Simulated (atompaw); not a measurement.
# nobelium: PAW (atompaw) pseudisation with PBE, scalar-relativistic reference atom.

* Element: nobelium
* Generator: atompaw 4.2.0.5
* Type: PAW
* Functional: PBE
* Relativity: scalar-relativistic
* Frozen core: [Xe] 4f14
* Valence charge: 34
* Reference configuration: 5d10 5f14 6s2 6p6 6d0 7s1.75 7p0.25
* Partial waves: 6s (bound): rc 1.80 bohr; 7s (bound): rc 1.80 bohr; 6p (bound): rc 1.90 bohr; 7p (bound): rc 2.20 bohr; 5d (bound): rc 1.15 bohr; 6d (bound, empty): rc 2.20 bohr; 5f (bound): rc 2.20 bohr; 5f channel at 0.7 Ry: rc 1.15 bohr
* Local potential: troulliermartins scheme with l = 4 at 0 Ry, radius 2.20 bohr
* Core correction: smooth core density matched at 1.40 bohr
* Augmentation charge: sinc compensation charge, radius 2.10 bohr; PAW radius 2.20 bohr; waves and projectors: modrrkj vanderbiltortho

All-electron outer shells of the reference configuration (PBE, scalar-relativistic, ld1.x):

```csv
shell,level (eV),outermost node (bohr),outermost maximum (bohr)
5s,-474.38,0.31,0.52
5p,-302.88,0.35,0.59
5d,-147.06,0.36,0.65
6s,-64.57,0.64,1.09
6p,-26.16,0.73,1.35
5f,-6.33,0.36,0.79
7s,-4.48,1.45,3.08
7p,-1.04,1.94,5.02
6d,-0.59,0.88,2.43
```

Task: Estimate the cutoffs (Ry, on a coarse ladder) from which the occupation-weighted sum of valence levels, in a spherical-Bessel basis at the reference potential, stays within 10 and 1 mRy of its value at 400 Ry.

Result: 140 Ry and 200 Ry.

Task: What does a ghost test show?

Result: No extra level below or beside the all-electron valence levels (s, p, d, f tested). The logarithmic derivative shows an extra or strongly shifted pseudo pole above the reference energy (d near 0.91 Ry).

Task: Is the overlap operator S = 1 + Σ q|β⟩⟨β| positive definite (Bessel basis up to 400 Ry)?

Result: Yes: its lowest eigenvalue is 0.11 (f channel).

Task: Which valence shell sets the plane-wave cutoff?

Result: 5d: its level needs 140 Ry to come within 1 mRy, against 25 Ry for 5f.

Run time: the atompaw run behind this took 37 s on one thread (processor not recorded).
